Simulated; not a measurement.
Cu3+, 26 electrons, occupied as [Ar] 3d8 (the NIST ground configuration). Method: Dirac Kohn-Sham, exchange-only B88, spin-unpolarised, spherical densities, point nucleus; open shells fill j = l - 1/2 first; computed with a radial shooting solver on a logarithmic mesh with Libxc functionals.

Unscreened Slater integrals over Kohn-Sham orbitals (eV). Large and small components are both included. Empty in this configuration: 4s1/2.

\begin{tabular}{lr}
integral & value \\ \hline
F0(3d5/2,3d5/2) & 29.253 \\
F2(3d5/2,3d5/2) & 13.553 \\
F4(3d5/2,3d5/2) & 8.4345 \\
F0(3d5/2,3d3/2) & 29.332 \\
F2(3d5/2,3d3/2) & 13.589 \\
G2(3d5/2,3d3/2) & 13.574 \\
G4(3d5/2,3d3/2) & 8.4478 \\
F0(3d5/2,3p3/2) & 31.018 \\
F2(3d5/2,3p3/2) & 14.659 \\
G1(3d5/2,3p3/2) & 18.076 \\
G3(3d5/2,3p3/2) & 10.991 \\
F0(3d5/2,3p1/2) & 31.216 \\
G3(3d5/2,3p1/2) & 11.059 \\
F0(3d5/2,4s1/2) & 14.757 \\
G2(3d5/2,4s1/2) & 1.7424 \\
F0(3d3/2,3d3/2) & 29.411 \\
F2(3d3/2,3d3/2) & 13.625 \\
F0(3d3/2,3p3/2) & 31.105 \\
F2(3d3/2,3p3/2) & 14.699 \\
G1(3d3/2,3p3/2) & 18.111 \\
G3(3d3/2,3p3/2) & 11.014 \\
F0(3d3/2,3p1/2) & 31.305 \\
G1(3d3/2,3p1/2) & 18.263 \\
F0(3d3/2,4s1/2) & 14.767 \\
G2(3d3/2,4s1/2) & 1.7243 \\
F0(3p3/2,3p3/2) & 33.239 \\
F2(3p3/2,3p3/2) & 16.600 \\
F0(3p3/2,3p1/2) & 33.464 \\
G2(3p3/2,3p1/2) & 16.692 \\
F0(3p3/2,4s1/2) & 15.017 \\
G1(3p3/2,4s1/2) & 1.0562 \\
F0(3p1/2,3p1/2) & 33.694 \\
F0(3p1/2,4s1/2) & 15.038 \\
G1(3p1/2,4s1/2) & 1.0439 \\
F0(4s1/2,4s1/2) & 11.785 \\
\end{tabular}

The calculation behind this took 0.11 s of wall time on one thread (processor not recorded).
